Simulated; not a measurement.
Problem. All-electron atom: neutral curium in [Rn] 5f7 6d1 7s2. Calculated with a radial shooting solver on a logarithmic mesh with Libxc functionals: Dirac Kohn-Sham, LDA (Slater exchange, Perdew-Wang correlation), spin-unpolarised, spherical densities, finite nucleus; open shells fill j = l - 1/2 first; Fermi nuclear charge, rms radius 5.8153 fm. Some entries of the table are withheld. Estimate them.

| orbital | occ. | eigenvalue (eV) | <1/r> (bohr^-1) |
|---|---|---|---|
| 1s1/2 | 2 | -128268.2 | 132.3 |
| 2s1/2 | 2 | -24355.85 | (1) |
| 2p1/2 | 2 | -23557.76 | (2) |
| 2p3/2 | 4 | -18823.65 | (3) |
| 3s1/2 | 2 | -6233.883 | 12.23 |
| 3p1/2 | 2 | (4) | 12.16 |
| 3p3/2 | 4 | (5) | 9.542 |
| 3d3/2 | 4 | -4164.709 | 9.449 |
| 3d5/2 | 6 | -3946.301 | 8.945 |
| 4s1/2 | 2 | -1628.537 | 5.254 |
| 4p1/2 | 2 | -1457.292 | 5.151 |
| 4p3/2 | 4 | -1163.345 | 4.248 |
| 4d3/2 | 4 | (6) | (7) |
| 4d5/2 | 6 | (8) | (9) |
| 4f5/2 | 6 | (10) | 3.647 |
| 4f7/2 | 8 | (11) | 3.580 |
| 5s1/2 | 2 | -370.8220 | 2.368 |
| 5p1/2 | 2 | -301.7250 | 2.258 |
| 5p3/2 | 4 | -228.0653 | 1.916 |
| 5d3/2 | 4 | -126.3034 | 1.697 |
| 5d5/2 | 6 | -115.3130 | 1.627 |
| 6s1/2 | 2 | -55.3544 | 0.9952 |
| 6p1/2 | 2 | -34.8800 | 0.8829 |
| 6p3/2 | 4 | -23.0044 | 0.7333 |
| 5f5/2 | 6 | -7.0506 | 1.100 |
| 5f7/2 | 1 | -5.6674 | 1.066 |
| 7s1/2 | 2 | -4.6124 | 0.3286 |
| 6d3/2 | 1 | -2.4226 | 0.4304 |
| 6d5/2 | 0 | -1.8580 | 0.3950 |

Solution. 
(1) 2s1/2 <1/r> (bohr^-1): 33.78
(2) 2p1/2 <1/r> (bohr^-1): 33.81
(3) 2p3/2 <1/r> (bohr^-1): 23.94
(4) 3p1/2 eigenvalue (eV): -5861.947
(5) 3p3/2 eigenvalue (eV): -4759.164
(6) 4d3/2 eigenvalue (eV): -889.5585
(7) 4d3/2 <1/r> (bohr^-1): 4.074
(8) 4d5/2 eigenvalue (eV): -836.2745
(9) 4d5/2 <1/r> (bohr^-1): 3.896
(10) 4f5/2 eigenvalue (eV): -475.4054
(11) 4f7/2 eigenvalue (eV): -461.0156

The run behind this took 0.2 s (wall time) on one thread (processor not recorded).
